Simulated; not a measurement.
Polarisabilities and homonuclear dispersion coefficients (atomic units). Code: a radial shooting solver on a logarithmic mesh with Libxc functionals. Model: non-relativistic Kohn-Sham, LDA (Slater exchange, Perdew-Wang correlation), spin-polarised, spherical densities, point nucleus; open shells are filled with parallel spins first (spin-orbit coupling, left out, can overturn this in heavy ions). Response by self-consistent Sternheimer equations with the Hartree and adiabatic LDA kernel. For heavy and open-shell atoms this level of theory can miss by tens of per cent. "Uncoupled" leaves out the induced potential. Quadrupole and octupole values are given only where no p, d or f shell is open. The Sternheimer factor gamma scales a distant field gradient at the nucleus by 1 - gamma.

species      configuration  alpha1 (bohr^3)  alpha1, uncoupled  alpha2 (bohr^5)  alpha3 (bohr^7)     C6     C8  Sternheimer gamma  recommended alpha1
Tc3+              [Kr] 4d4            5.340              7.661                -                -  24.36      -                  -                   -
Cr2+              [Ar] 3d4            4.488              5.486                -                -  13.47      -                  -                   -
Sb+      [Kr] 4d10 5s2 5p2            25.86              43.83                -                -  214.2      -                  -                   -
Ga       [Ar] 3d10 4s2 4p1            59.33              81.00                -                -  491.9      -                  -            50 +/- 3
V             [Ar] 3d3 4s2            85.09              160.1                -                -  896.5      -                  -           87 +/- 10
N3+               [He] 2s2            2.108              3.973            1.495            3.128  2.065  11.44              0.365                   -

Recommended values: Schwerdtfeger and Nagle, table of static dipole polarisabilities (2023 update), measured or computed.

Beside tabulated values, note that relativity, absent from the non-relativistic runs, is large for the heavy elements.

Run times: 6 timed runs behind this took 0.15 to 4.5 s of wall time each (median 0.81 s), on one thread (processor not recorded).
